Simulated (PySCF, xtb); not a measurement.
C4H5BFN, SMILES N#C[C@H]1CCB1F.

GFN2-xTB (xtb 6.7.1) at its own geometry gives an orbital gap of 4.15 eV and a dipole moment of 4.35 D.

Coordinates come from a B3LYP-D3(BJ)/def2-SVP optimisation. The structure was generated by enumeration; whether it is a known compound was not checked.

Task: What does PySCF with CAM-B3LYP/def2-TZVP give? (The exact figures need the calculation; the answer reports its results.)

Result: gap 9.97 eV (levels -9.97 and 0.00 eV), dipole 4.92 D.
